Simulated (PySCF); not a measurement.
## ZnF: a base run and its variants

Base input, run as `OMP_NUM_THREADS=1 python input.py` with PySCF 2.14:

```python
from pyscf import gto, scf, mp

mol = gto.M(
    atom='Zn 0 0 0; F 0 0 1.763',
    basis='jorge-dzp-dkh',
    charge=0,
    spin=1,
    verbose=4,
)
mf = scf.UHF(mol)
mf = mf.sfx2c1e()
mf.kernel()
mp.MP2(mf, frozen=6).kernel()
mf.dip_moment()
print('orbital energies (hartree):', [e[max(0, n-3):n+3].round(4) for e, n in zip(mf.mo_energy, mol.nelec)])
```

Base result: E(SCF) = -1893.636818 Eh, 12 cycles, E(MP2) − E(SCF) = -0.63696 Eh, ⟨S²⟩ = 0.753, μz(SCF) = -3.45 D. The bond length is a typed value, not an optimised one. No search for the lowest solution was made.

It ran on Arm Neoverse V2 (1 thread, shared host) in 1.3 s, peak memory 0.14 GiB.

Each row names what differs from the base; energies in brackets are changes from the base.

| change | result | wall time (s) |
| --- | --- | --- |
| functional: none (Hartree–Fock) → revtpss; SCF type: UHF → UKS; step after the SCF: mp2 → analyze | E(SCF) = -1895.144756 Eh, 10 cycles, ⟨S²⟩ = 0.752, μz(SCF) = -2.60 D | 5.4 |
| geometry: bond 1.763 → bond 1.975 | E(SCF) = -1893.626002 Eh (+0.2943 eV), 11 cycles, E(MP2) − E(SCF) = -0.63645 Eh, ⟨S²⟩ = 0.755, μz(SCF) = -4.62 D | 1.2 |
| step after the SCF: mp2 → eomip; number of roots: default → 4 | E(SCF) = -1893.636818 Eh (+0.0000 eV), 12 cycles, E(CCSD) − E(SCF) = -0.59774 Eh, ⟨S²⟩ = 0.753, μz(SCF) = -3.45 D, ionisation roots 8.973, 12.351, 12.351, 12.430 eV | 23 |
| cycle limit: 50 → 5 | not converged: SCF after 5 cycles | 1.3 |
| cycle limit: 50 → 1 [unsound on purpose] | not converged: SCF after 1 cycles | 1.3 |
| SCF type: UHF → ROHF | E(SCF) = -1893.635886 Eh (+0.0254 eV), 10 cycles, E(MP2) − E(SCF) = -0.63666 Eh, μz(SCF) = -3.46 D | 1.2 |
| spin (2S): 1 → 3 [a high spin state] | E(SCF) = -1893.381175 Eh (+6.9564 eV), 13 cycles, E(MP2) − E(SCF) = -0.57416 Eh, ⟨S²⟩ = 3.756, μz(SCF) = 2.12 D | 1.3 |
| charge: 0 → 1; spin (2S): 1 → 2 [another spin of the ion may lie lower] [a high spin state] | E(SCF) = -1893.209894 Eh (+11.6172 eV), 13 cycles, E(MP2) − E(SCF) = -0.56902 Eh, ⟨S²⟩ = 2.005 | 1.3 |
| geometry: bond 1.763 → bond 1.41 | E(SCF) = -1893.514889 Eh (+3.3179 eV), 11 cycles, E(MP2) − E(SCF) = -0.64202 Eh, ⟨S²⟩ = 0.753, μz(SCF) = -1.57 D | 1.2 |
| electric field along z (a.u.): none → 0.005 | E(SCF) = -1893.630305 Eh (+0.1772 eV), 12 cycles, E(MP2) − E(SCF) = -0.63782 Eh, ⟨S²⟩ = 0.753, μz(SCF) = -3.17 D | 1.2 |
| spin (2S): 1 → 41 [unsound on purpose] | stops with AssertionError | 0.58 |
| functional: none (Hartree–Fock) → tpssh; SCF type: UHF → UKS; step after the SCF: mp2 → analyze | E(SCF) = -1895.643582 Eh, 10 cycles, ⟨S²⟩ = 0.752, μz(SCF) = -2.79 D | 5.6 |
| electric field along z (a.u.): none → -0.01 | E(SCF) = -1893.651478 Eh (-0.3989 eV), 12 cycles, E(MP2) − E(SCF) = -0.63548 Eh, ⟨S²⟩ = 0.753, μz(SCF) = -4.01 D | 1.3 |
| DIIS space: default → 20 | E(SCF) = -1893.636818 Eh (+0.0000 eV), 12 cycles, E(MP2) − E(SCF) = -0.63696 Eh, ⟨S²⟩ = 0.753, μz(SCF) = -3.45 D | 1.2 |
| spin (2S): 1 → 5 [a high spin state] | E(SCF) = -1893.076089 Eh (+15.2582 eV), E(MP2) − E(SCF) = -0.49291 Eh, ⟨S²⟩ = 8.755, μz(SCF) = 2.41 D | 1.4 |
| basis set: jorge-dzp-dkh → pcseg-1; spin-free X2C: on → off | E(SCF) = -1876.980473 Eh, 11 cycles, E(MP2) − E(SCF) = -0.47299 Eh, ⟨S²⟩ = 0.753, μz(SCF) = -4.19 D | 0.93 |
| geometry: bond 1.763 → bond 1.886 | E(SCF) = -1893.633329 Eh (+0.0950 eV), 12 cycles, E(MP2) − E(SCF) = -0.63661 Eh, ⟨S²⟩ = 0.754, μz(SCF) = -4.13 D | 1.2 |
| functional: none (Hartree–Fock) → m11; SCF type: UHF → UKS; step after the SCF: mp2 → analyze | stops with KeyError ("LibXCFunctional: name 'M11' not found.") | 0.59 |
| charge: 0 → -1; spin (2S): 1 → 0 [another spin of the ion may lie lower] [no diffuse functions for the anion] | E(SCF) = -1893.651591 Eh (-0.4020 eV), 11 cycles, E(MP2) − E(SCF) = -0.65631 Eh | 1.2 |
| electric field along z (a.u.): none → 0.001 | E(SCF) = -1893.635472 Eh (+0.0366 eV), 12 cycles, E(MP2) − E(SCF) = -0.63712 Eh, ⟨S²⟩ = 0.753, μz(SCF) = -3.39 D | 1.3 |
| PCM solvent, dielectric constant: none → 32.6; step after the SCF: mp2 → analyze | E(SCF) = -1893.671355 Eh (-0.9398 eV), 11 cycles, ⟨S²⟩ = 0.752, μz(SCF) = -4.07 D | 3 |

Order these changes by how far they move the SCF energy from the base, largest first: (1) PCM solvent, dielectric constant: none → 32.6; step after the SCF: mp2 → analyze; (2) electric field along z (a.u.): none → -0.01; (3) geometry: bond 1.763 → bond 1.41; (4) geometry: bond 1.763 → bond 1.975.

(3) +3.3179 eV, (1) -0.9398 eV, (2) -0.3989 eV, (4) +0.2943 eV.
